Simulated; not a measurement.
Species: Cm3+. Configuration: [Rn] 5f7.

Method: Dirac Kohn-Sham, LDA (Slater exchange, Perdew-Wang correlation), spin-unpolarised, spherical densities, finite nucleus; open shells fill j = l - 1/2 first; Fermi nuclear charge, rms radius 5.8153 fm; computed with a radial shooting solver on a logarithmic mesh with Libxc functionals.

Energy parts (hartree):
| part | energy |
|---|---|
| total | -31322.6902 |
| kinetic | 39225.0377 |
| electron-nucleus | -81571.2995 |
| Hartree | 11525.5673 |
| exchange-correlation | -501.9957 |

Orbitals (lengths in bohr, moments of r in powers of bohr; r(max) is where P^2 peaks; r(90%) holds 90 % of the orbital's charge):
orbital	occ.	eigenvalue (hartree)	r(90%)	r(max)	<r^4>	small-component weight
1s1/2	2	-4714.667	0.0238	0.007518	1.564e-07	1.40e-01
2s1/2	2	-895.9554	0.0840	0.04549	0.00002073	3.34e-02
2p1/2	2	-866.6268	0.0725	0.03202	0.00001165	3.37e-02
2p3/2	4	-692.6509	0.0868	0.04149	0.00002370	2.79e-02
3s1/2	2	-229.9814	0.204	0.1287	0.0007361	1.15e-02
3p1/2	2	-216.3133	0.196	0.1187	0.0006172	1.15e-02
3p3/2	4	-175.7864	0.223	0.1374	0.001034	9.84e-03
3d3/2	4	-153.9411	0.199	0.1052	0.0006464	9.74e-03
3d5/2	6	-145.9145	0.206	0.1101	0.0007473	9.33e-03
4s1/2	2	-60.73800	0.428	0.2857	0.01463	4.26e-03
4p1/2	2	-54.44487	0.430	0.2810	0.01468	4.17e-03
4p3/2	4	-43.64250	0.482	0.3169	0.02334	3.51e-03
4d3/2	4	-33.58104	0.487	0.3039	0.02385	3.30e-03
4d5/2	6	-31.62287	0.502	0.3140	0.02702	3.15e-03
4f5/2	6	-18.36080	0.502	0.2640	0.02671	2.81e-03
4f7/2	8	-17.83199	0.509	0.2684	0.02835	2.75e-03
5s1/2	2	-14.51722	0.866	0.5863	0.2488	1.44e-03
5p1/2	2	-11.97806	0.903	0.6001	0.2919	1.34e-03
5p3/2	4	-9.27153	1.02	0.6732	0.4702	1.10e-03
5d3/2	4	-5.53250	1.15	0.7192	0.7563	8.95e-04
5d5/2	6	-5.12884	1.19	0.7427	0.8709	8.43e-04
6s1/2	2	-2.92622	1.91	1.235	5.825	3.54e-04
6p1/2	2	-2.16892	2.14	1.338	9.080	2.86e-04
6p3/2	4	-1.71977	2.47	1.537	16.15	2.14e-04
5f5/2	6	-1.14610	1.90	0.9122	5.926	4.25e-04
5f7/2	1	-1.09402	1.96	0.9305	6.687	4.06e-04

The highest occupied level is 5f7/2 at -29.770 eV. Summed over all electrons, <r^2> = 50.23 bohr^2, which gives a Langevin (diamagnetic) susceptibility term of -39.8 x 10^-6 cm^3/mol.

Timing: the calculation behind this took 0.31 s (wall time) on one thread (processor not recorded).
